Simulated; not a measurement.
Values are calculated unless marked as measured or tabulated.
The hassium ion Hs4+, configuration [Xe] 4f14 5d10 5f14 6s1 6p6 6d5 (not the ground configuration).

Code: a radial shooting solver on a logarithmic mesh with Libxc functionals. Model: scalar-relativistic Kohn-Sham, LDA (Slater exchange, Perdew-Wang correlation), spin-polarised, spherical densities, finite nucleus; open shells are filled with parallel spins first (spin-orbit coupling, left out, can overturn this in heavy ions); Fermi nuclear charge, rms radius 5.97 fm (estimated from 0.836 A^(1/3) + 0.57 fm).

Energy parts (eV):
total: -1156426.25
kinetic: 1484502.20
electron-nucleus: -3036431.89
Hartree: 412238.70
exchange-correlation: -16735.26

Orbitals (lengths in bohr, moments of r in powers of bohr):
\begin{tabular}{lrrrr}
orbital & occ. & eigenvalue (eV) & <r> & <1/r> \\ \hline
1s up & 1 & -174049.6 & 0.01052 & 170.4 \\
1s down & 1 & -174049.4 & 0.01052 & 170.4 \\
2s up & 1 & -34841.41 & 0.04411 & 40.27 \\
2s down & 1 & -34841.15 & 0.04411 & 40.27 \\
2p up & 3 & -26871.74 & 0.04359 & 29.84 \\
2p down & 3 & -26871.49 & 0.04359 & 29.84 \\
3s up & 1 & -9271.542 & 0.1147 & 14.49 \\
3s down & 1 & -9271.379 & 0.1147 & 14.49 \\
3p up & 3 & -7132.802 & 0.1232 & 11.65 \\
3p down & 3 & -7132.639 & 0.1232 & 11.65 \\
3d up & 5 & -5727.838 & 0.1133 & 10.55 \\
3d down & 5 & -5727.632 & 0.1133 & 10.55 \\
4s up & 1 & -2621.249 & 0.2451 & 6.350 \\
4s down & 1 & -2620.988 & 0.2450 & 6.350 \\
4p up & 3 & -1927.880 & 0.2722 & 5.265 \\
4p down & 3 & -1927.610 & 0.2721 & 5.265 \\
4d up & 5 & -1393.062 & 0.2809 & 4.725 \\
4d down & 5 & -1392.762 & 0.2809 & 4.725 \\
4f up & 7 & -880.8119 & 0.2680 & 4.376 \\
4f down & 7 & -880.5283 & 0.2679 & 4.376 \\
5s up & 1 & -686.6106 & 0.4871 & 2.996 \\
5s down & 1 & -686.0774 & 0.4871 & 2.996 \\
5p up & 3 & -457.7285 & 0.5599 & 2.481 \\
5p down & 3 & -457.1602 & 0.5597 & 2.482 \\
5d up & 5 & -266.5673 & 0.6365 & 2.107 \\
5d down & 5 & -265.8416 & 0.6356 & 2.109 \\
6s up & 1 & -152.7145 & 1.018 & 1.329 \\
6s down & 0 & -150.4054 & 1.013 & 1.338 \\
6p up & 3 & -93.9137 & 1.263 & 1.034 \\
5f up & 7 & -91.2111 & 0.7954 & 1.637 \\
6p down & 3 & -90.7297 & 1.256 & 1.043 \\
5f down & 7 & -89.9140 & 0.7890 & 1.648 \\
6d up & 5 & -47.6165 & 1.714 & 0.7409 \\
6d down & 0 & -44.0357 & 1.729 & 0.7373 \\
\end{tabular}

The highest occupied level is 6d up at -47.617 eV. The configuration is held as typed, so some empty levels lie below it. The spin density at the nucleus is 9154 e/bohr^3 (1s 26, 2s -3, 3s 5, 4s 3, 5s -2, 6s 9126). The electron density at the nucleus is 2.806e+07 e/bohr^3 (large components only). The density falls to 0.001 e/bohr^3 at r = 3.40 bohr. Summed over all electrons, <r^2> = 48.87 bohr^2, which gives a Langevin (diamagnetic) susceptibility term of -38.7 x 10^-6 cm^3/mol.

Timing: the calculation behind this took 0.44 s (wall time) on one thread (processor not recorded).
